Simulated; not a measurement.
The numbers below are computed, except where a source is named.
The zirconium ion Zr13+, 27 electrons, occupied as [Ne] 3s2 3p4 3d9 4s2 (not the ground configuration). Level of theory: scalar-relativistic Kohn-Sham, B86b exchange with PBE correlation, spin-polarised, spherical densities, point nucleus; open shells are filled with parallel spins first (spin-orbit coupling, left out, can overturn this in heavy ions) (a radial shooting solver on a logarithmic mesh with Libxc functionals).

Normalised radial functions P(r) = r R(r), r in bohr:

```
   r/bohr * 3s down, o 3p down, + 3d up (the largest magnitude, 1.69, reaches the edge; | marks zero, & curves that meet)
 0.001816                             & *
 0.002064                             & *
 0.002327                             &  *
 0.002645                             &  *
 0.002982                             &  *
 0.003389                             &   *
 0.003821                             &   *
 0.004343                             &   *
 0.004897                             &    *
 0.005566                             &    *
 0.006275                             &     *
 0.007132                             +o    *
 0.008042                             +o     *
  0.00914                             +o     *
  0.01031                             +o      *
  0.01171                             +o      *
  0.01321                             + o     *
  0.01501                             + o      *
  0.01692                             +  o     *
  0.01908                             +  o     *
  0.02169                             +   o    *
  0.02445                             +    o  *
  0.02779                             +     o*
  0.03133                             +     *o
  0.03561                             |+   *  o
  0.04015                             |+ *     o
  0.04563                             |&        o
  0.05145                           * | +         o
  0.05848                        *    | +          o
  0.06593                      *      |  +          o
  0.07494                   *         |   +         o
  0.08449                *            |    +         o
  0.09603               *             |     +       o
   0.1083              *              |       +    o
   0.1231              *              |         +o
   0.1387                *            |       o   +
   0.1577                    *        |   o          +
   0.1778                        *   o|                +
   0.2021                       o     |*                 +
   0.2278                 o           |       *            +
   0.2569            o                |             *        +
    0.292        o                    |                   *    +
   0.3292     o                       |                       *+
   0.3741   o                         |                        + *
   0.4218   o                         |                      +   *
   0.4794     o                       |                    +   *
   0.5406        o                    |                  +  *
   0.6144            o                |              + *
   0.6927                o            |           +*
   0.7873                    o        |       *+
   0.8877                       o     |    *+
    1.009                          o  |  *+
    1.138                           o |*+
    1.293                            o|&
    1.458                             &+
    1.657                             &
    1.868                             &
    2.123                             &
    2.394                             &
    2.721                             &
    3.068                             &
```

3s down: eigenvalue -713.66 eV, 2 radial nodes at r = 0.0473, 0.197 bohr, <r> = 0.445 bohr, 90 % of the charge inside 0.654 bohr. 3p down: eigenvalue -626.36 eV, 1 radial node at r = 0.175 bohr, <r> = 0.443 bohr, 90 % of the charge inside 0.666 bohr. 3d up: eigenvalue -492.74 eV, 0 radial nodes, <r> = 0.418 bohr, 90 % of the charge inside 0.658 bohr.

The run behind this took 0.18 s of wall time on one thread (processor not recorded).
